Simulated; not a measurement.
These are the eigenvalues of the occupied orbitals of an atom or ion with whole-number occupations (hartree). All-electron calculation, Dirac Kohn-Sham, LDA (Slater exchange, Perdew-Wang correlation), spin-unpolarised, spherical densities, point nucleus. Program: a radial shooting solver on a logarithmic mesh with Libxc functionals.

orbital  eigenvalue
1s1/2     -4975.913
2s1/2     -953.6447
2p1/2     -921.2232
2p3/2     -727.6316
3s1/2     -246.6822
3p1/2     -231.9947
3p3/2     -186.6476
3d3/2     -164.0700
3d5/2     -155.2316
4s1/2     -66.28011
4p1/2     -59.55766
4p3/2     -47.35167
4d3/2     -36.86780
4d5/2     -34.68054
4f5/2     -20.85380
4f7/2     -20.25423
5s1/2     -16.39232
5p1/2     -13.65782
5p3/2     -10.53336
5d3/2      -6.56663
5d5/2      -6.10191
6s1/2      -3.65427
6p1/2      -2.81853
6p3/2      -2.27510
5f5/2      -1.79314
5f7/2      -1.72665

Which element is it, and in what charge state? The configuration may be excited. Open shells, if any, fill j = l - 1/2 first.

Answer. Z = 98, californium, charge +4: Cf4+ in [Xe] 4f14 5d10 5f9 6s1 6p6. The list shows which subshells hold electrons but not how many an open one holds; the 1s level, -4975.9 hartree, gives Z - s = 99.8 by -(Z - s)^2/2, which with screening and relativity narrows Z to a few neighbours, and the depths of the outer levels then fix element, charge and occupations together.

The calculation behind this took 0.28 s of wall time on one thread (processor not recorded).
